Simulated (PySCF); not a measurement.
CH4BBr.
Geometry (GFN2-xTB, Å), atoms numbered from 1 in this order:
```xyz
7
CH4BBr angstrom
C     -0.701   -0.169    0.072
B      0.770    0.348   -0.095
Br     2.200   -0.843   -0.190
H     -1.154    0.246    0.974
H     -1.329    0.180   -0.749
H     -0.795   -1.252    0.124
H      1.012    1.494   -0.164
```

The closed-shell SCF was solved with PySCF and density fitting under several settings on one GFN2-xTB geometry (grid level 2 and gas phase unless stated).

```
                           settings  basis functions  SCF cycles      E (Eh)  HOMO (eV)  LUMO (eV)  dipole (D)
                      PBE0/pcSseg-1               95          11  -2638.8786      -8.04      -1.35        1.15
                     PBE0/def2-SVPD              113          10  -2638.8090      -8.05      -1.42        1.19
BHandHLYP/aug-cc-pVDZ, grid level 4              118           9  -2639.4798      -9.18      -0.34        1.29
        PBE0/pcSseg-1, grid level 3               95          11  -2638.8786      -8.04      -1.35        1.15
```

Estimate the rows for these settings: (1) PBE0/def2-TZVP; (2) HCTH407/pcSseg-1.

```json
{"settings": "PBE0/def2-TZVP", "basis functions": "134", "SCF cycles": "10", "E (Eh)": "-2639.1846", "HOMO (eV)": "-8.02", "LUMO (eV)": "-1.35", "dipole (D)": "1.17"}
{"settings": "HCTH407/pcSseg-1", "basis functions": "95", "SCF cycles": "12", "E (Eh)": "-2640.6854", "HOMO (eV)": "-6.86", "LUMO (eV)": "-2.28", "dipole (D)": "0.99"}
```

Over all rows, what range does the HOMO–LUMO gap span?

From 4.58 eV (HCTH407/pcSseg-1) to 8.84 eV (BHandHLYP/aug-cc-pVDZ, grid level 4). The functional of the narrowest has no exact exchange, that of the widest 50 % exact exchange.

And the dipole moment?

From 0.99 D (HCTH407/pcSseg-1) to 1.29 D (BHandHLYP/aug-cc-pVDZ, grid level 4); the largest is 1.30 times the smallest, and the median is 1.16 D.

Compare two rows with the functional PBE0: PBE0/pcSseg-1 and PBE0/def2-SVPD. Which energy is lower, and by how much?

PBE0/pcSseg-1 (95 functions) lies 0.0696 Eh or 44 kcal/mol below PBE0/def2-SVPD (113 functions). The smaller set gives the lower energy; the two sets aren't nested, so the variational bound doesn't order them by size.

Cycle counts include a coarse-grid stage where the run had one.

Wall times with 7 atoms in the input: TDDFT PBE0/def2-SVPD, 8.5 s; PBE0/pcSseg-1 NMR shielding (2 runs), 8.7 to 9.4 s each; HCTH407/pcSseg-1 NMR shielding, 9.2 s; PBE0/def2-TZVP indirect spin-spin coupling, 19 s; BHandHLYP/aug-cc-pVDZ indirect spin-spin coupling, 21 s. They ran on one thread of Arm Neoverse N1. The times give a sense of scale, and aren't a controlled comparison. The hosts were shared with other jobs, which can slow a run.
